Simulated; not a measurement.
Bh3+, configuration [Rn] 5f14 6d4 (the NIST ground configuration). Method: scalar-relativistic Kohn-Sham, exchange-only LDA, spin-polarised, spherical densities, point nucleus; open shells are filled with parallel spins first (spin-orbit coupling, left out, can overturn this in heavy ions); computed with a radial shooting solver on a logarithmic mesh with Libxc functionals.

X-ray form factor f0, the Fourier transform of the density (f0(0) = 104):

sin(theta)/lambda (1/angstrom)  f0 (electrons)
0.05                                   103.045
0.1                                    100.366
0.15                                    96.432
0.2                                     91.788
0.25                                    86.892
0.3                                     82.050
0.4                                     73.126
0.5                                     65.509
0.6                                     59.138
0.8                                     49.315
1                                       42.224
1.25                                    35.755
1.5                                     30.768
2                                       22.926

Time and hardware: the calculation behind this took 0.46 s of wall time on one thread (processor not recorded).
